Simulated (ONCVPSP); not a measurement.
# Transferability test, ONCV potential for chromium (Cr)

| Quantity | Value |
| --- | --- |
| Element | Cr (Z = 24) |
| Generator | ONCVPSP 4.0.1 |
| Type | optimised norm-conserving Vanderbilt (ONCV) |
| Functional | PW91 |
| Relativity | fully relativistic |
| Frozen core | [Ar] |
| Valence charge | 6 |
| Reference configuration | 3d4 4s2 |
| Partial waves | 4s: rc 2.85 bohr, ncon 4, nbas 7, qcut 3 1/bohr, 2 projectors, debl 1.5 Ha; p scattering state at 0.02 Ha: rc 2.65 bohr, ncon 5, nbas 8, qcut 2.8 1/bohr, 1 projector; 3d: rc 1.55 bohr, ncon 3, nbas 8, qcut 9.4 1/bohr, 2 projectors, debl 1.6 Ha; f scattering state at 0.3 Ha: rc 2.50 bohr, ncon 4, nbas 9, qcut 5 1/bohr, 2 projectors, debl 1.2 Ha |
| Local potential | polynomial inside 1.10 bohr (lpopt 1, dvloc0 0 Ha) |
| Core correction | Teter function, fcfact 3.5, rcfact 1.1 |

Open shells are filled in proportion to 2j + 1.

In the p channel the program set the typed energies aside and used 0.050 Ha (j = l + 1/2; the other j can differ).

Energies are relative to the spin-unpolarised reference configuration 3d4 4s2; without spin polarisation the order of configurations can differ from experiment. Not all tests gave a result: 1 of 4 tests not solved or not reliable.

| valence configuration | charge | ΔE all-electron (eV) | error AE − PS (meV) |
| --- | --- | --- | --- |
| 3d5 4s1 | 0 | 0.082 | -77 |
| 3d5 4s0 | +1 | 7.018 | -132 |
| 3d4 4s0 | +2 | 23.144 | +69 |

Note: ghosts flagged at negative energy: s at -30.9 eV (a further GHOST(-) flag falls on a real empty level of the atom); GHOST(+) flagged for p3/2 at 6.0 eV, p1/2 at 6.5 eV. A true bound ghost makes a file unfit for plane-wave use.

Cost: the ONCVPSP run behind this took 11 s of wall time on one thread (processor not recorded).
